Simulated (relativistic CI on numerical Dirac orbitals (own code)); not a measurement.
**Inner-shell lines of Rn LV**

Computed by Dirac-Coulomb-Breit CI, orbitals from a KLI potential per configuration, model QED (radiative potential, 1s self-energy scaled to tabulated hydrogen-like ionisation energies), unscaled Slater integrals (own radial code, finite nucleus).

Configuration list (outside the closed core [Ne] 3s2 3d10): 3p6 4s2 4p2, 3p5 4s2 4p2 4d, 3p5 4s2 4p2 5s, 3p5 4s2 4p2 5d, 3p5 4s 4p3 5s, 3p6 4s 4p3. Levels of other configurations are missing.

The table holds the strongest lines. The upper levels have an inner-shell vacancy. Auger decay, open to those above the ionisation limit, is not computed, and radiative decays to configurations outside the model are missing too. Absolute energies can be off by a few tenths of a per cent, so close lines can change order. LS names give the leading component, which can be well under half, for lower levels too. Brackets number the levels in order of energy.

| λ (Å) | Upper | Lower | A (s⁻¹) | gA (s⁻¹) |
| --- | --- | --- | --- | --- |
| 3.62705 | 3p5 4s2 4p2 4d 3F°_3 [54] | 3p6 4s2 4p2 1D_2 [3] | 5.78e+13 | 4.04e+14 |
| 3.62609 | 3p5 4s2 4p2 4d 3P°_2 [50] | 3p6 4s2 4p2 3P_1 [2] | 9.18e+13 | 4.59e+14 |
| 3.62121 | 3p5 4s2 4p2 4d 3D°_3 [102] | 3p6 4s2 4p2 3P_2 [6] | 2.15e+14 | 1.50e+15 |
| 3.6177 | 3p5 4s2 4p2 4d 3D°_1 [22] | 3p6 4s2 4p2 3P_0 [1] | 2.21e+14 | 6.63e+14 |
| 3.61746 | 3p5 4s2 4p2 4d 1F°_3 [63] | 3p6 4s2 4p2 1D_2 [3] | 1.42e+14 | 9.94e+14 |
| 3.61696 | 3p5 4s2 4p2 4d 1P°_1 [107] | 3p6 4s2 4p2 1S_0 [7] | 1.45e+14 | 4.34e+14 |
| 3.61683 | 3p5 4s2 4p2 4d 3D°_2 [57] | 3p6 4s2 4p2 3P_1 [2] | 1.11e+14 | 5.56e+14 |
| 3.61014 | 3p5 4s2 4p2 4d 3P°_2 [105] | 3p6 4s2 4p2 3P_2 [6] | 1.26e+14 | 6.32e+14 |
| 3.60845 | 3p5 4s2 4p2 4d 1D°_2 [68] | 3p6 4s2 4p2 1D_2 [3] | 1.47e+14 | 7.33e+14 |
| 3.07766 | 3p5 4s2 4p2 4d 1F°_3 [129] | 3p6 4s2 4p2 1D_2 [3] | 9.08e+13 | 6.36e+14 |
| 3.07158 | 3p5 4s2 4p2 4d 3P°_2 [158] | 3p6 4s2 4p2 3P_2 [6] | 8.65e+13 | 4.32e+14 |
| 3.06841 | 3p5 4s2 4p2 4d 3D°_3 [161] | 3p6 4s2 4p2 3P_2 [6] | 9.40e+13 | 6.58e+14 |
| 2.71108 | 3p5 4s2 4p2 5d 3D°_1 [196] | 3p6 4s2 4p2 3P_0 [1] | 1.20e+14 | 3.60e+14 |
| 2.7097 | 3p5 4s2 4p2 5d 3D°_3 [259] | 3p6 4s2 4p2 1D_2 [3] | 5.95e+13 | 4.16e+14 |
| 2.70939 | 3p5 4s2 4p2 5d 1D°_2 [260] | 3p6 4s2 4p2 1D_2 [3] | 1.11e+14 | 5.53e+14 |
| 2.70905 | 3p5 4s2 4p2 5d 3D°_2 [250] | 3p6 4s2 4p2 3P_1 [2] | 7.78e+13 | 3.89e+14 |
| 2.70861 | 3p5 4s2 4p2 5d 1P°_1 [263] | 3p6 4s2 4p2 1D_2 [3] | 1.07e+14 | 3.22e+14 |
| 2.70752 | 3p5 4s2 4p2 5d 3D°_3 [336] | 3p6 4s2 4p2 3P_2 [6] | 8.39e+13 | 5.87e+14 |
| 2.70672 | 3p5 4s2 4p2 5d 3P°_2 [341] | 3p6 4s2 4p2 3P_2 [6] | 9.19e+13 | 4.60e+14 |
| 2.37936 | 3p5 4s2 4p2 5d 3D°_3 [454] | 3p6 4s2 4p2 3P_2 [6] | 4.88e+13 | 3.42e+14 |

The calculation behind this took 2 s on one thread (processor not recorded).
